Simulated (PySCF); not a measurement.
Choosing a molecule for a target property.

All species are isolated and taken at one optimised geometry (atoms past krypton carry core potentials, spin–orbit coupling is left out); the electronic structure was computed with PySCF and density fitting.

Dipoles, sizes and rotational constants follow the conformer. The torsions of the flexible species, by atom-mapped SMILES:
- `[CH3:1][C:2]([CH3:3])([CH3:4])[C:5](=[O:6])[F:7]`: C1–C2–C5–O6 1°
- `[CH:1]#[C:2]/[CH:3]=[CH:4]\[O:5][SiH3:6]`: C3–C4–O5–Si6 -179°

Task: Wanted: HOMO–LUMO gap below 5.7 eV (PBE0/def2-SVPD) and HOMO energy above -8 eV (PBE0/def2-SVPD), at PBE0-D3(BJ)/def2-SVP geometries. Which candidate meets both?
A. `C#C/C=C\O[SiH3]`
B. `C=C[Si](C)(C)C=C`
C. `O=C(C(C)(C)C)F`
D. `C=C[CH2][Ru+]1234(<-[C-]#[O+])(<-[C-]#[O+])<-[cH]5[cH]->1[cH]->2[cH-]->3[cH]->45`

Result: D. Computed values:
```csv
species,HOMO–LUMO gap,HOMO energy
C=C[CH2][Ru+]1234(<-[C-]#[O+])(<-[C-]#[O+])<-[cH]5[cH]->1[cH]->2[cH-]->3[cH]->45,5.50 eV,-6.30 eV
C#C/C=C\O[SiH3],5.84 eV,-6.49 eV
C=C[Si](C)(C)C=C,7.11 eV,-7.51 eV
O=C(C(C)(C)C)F,8.32 eV,-8.74 eV
```

Timing: 4 timed runs behind this (TDDFT PBE0/def2-SVPD; inputs of 12 to 23 atoms) took 30 s to 5.9 min of wall time each, on 1 to 2 threads of various AMD EPYC and Arm Neoverse processors. The hosts were shared with other jobs, which can slow a run.
